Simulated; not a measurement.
`C[CH](C)[Zn][F]` → `C[CH2][Zn][F]` + `[CH2]` (triplet) at 500 K and 1 bar (formal loss of a carbene).

Gas-phase electronic energies from the program, PBE0-D4/def2-TZVP geometries. CBS: MP2 limit from def2 TZ/QZ plus the TZ coupled-cluster correction, frozen cores. This one scheme is used for every species. Triplets are unrestricted, without spin–orbit coupling. Scalar relativity is left out up to krypton. Each species was taken in one conformer, which may not be the lowest.

| species | CCSD(T)/CBS energy (Eh) | H − E (kJ/mol) | S (J/(mol·K)) |
| --- | --- | --- | --- |
| `C[CH](C)[Zn][F]` | -1996.57851 | 296.5 | 417.5 |
| `C[CH2][Zn][F]` | -1957.32060 | 213.1 | 373.5 |
| `[CH2]` (triplet) | -39.09499 | 62.7 | 213.9 |

H − E and S are ideal-gas, rigid-rotor, harmonic terms from PBE0-D4/def2-TZVP, for one conformer and one mirror image of each species, with the whole ground term of open shells counted as degenerate. 1 Eh = 2625.50 kJ/mol, R = 8.31446 J/(mol·K).

By hand: ΔE, ΔH, ΔS and ΔG.

ΔE = (-1957.32060) + (-39.09499) − (-1996.57851) = 0.16292 Eh = 427.7 kJ/mol. Δ(H − E) = 213.1 + 62.7 − 296.5 = -20.7, so ΔH = 407.0 kJ/mol. ΔS = 373.5 + 213.9 − 417.5 = 169.9 J/(mol·K). ΔG = 407.0 − 500 × (169.9)/1000 = 322.1 kJ/mol.

By hand: the equilibrium constant, and the temperature at which ΔG would vanish if ΔH and ΔS stayed fixed.

log₁₀ K = −ΔG/(RT ln 10) = -33.6. ΔG = 0 at ΔH/ΔS = 2396 K.

The number of gas molecules changes by +1, which sets the sign of ΔS. A doubt of 5 kJ/mol in ΔE shifts log₁₀ K by 0.5 here. Other conformers and mirror images would add mixing entropy, several J/(mol·K) or more a flexible species. A triplet takes part, so the spin changes. These are equilibria of isolated gas molecules and say nothing of rates. Largest T1 diagnostic: 0.015 (customary marks: 0.02 for closed shells, 0.045 for open ones).

Wall times of runs on species here (3 to 12 atoms): PBE0-D4/def2-TZVP relaxation (3 runs), 2.4 to 19 s each; PBE0-D4/def2-TZVP vibrational analysis (3 runs), 1.9 s to 2.6 min each. They ran on 2 to 8 threads of AMD EPYC 7R13 or Arm Neoverse V1. The hosts were shared, so the times are rough. The program was a development build.
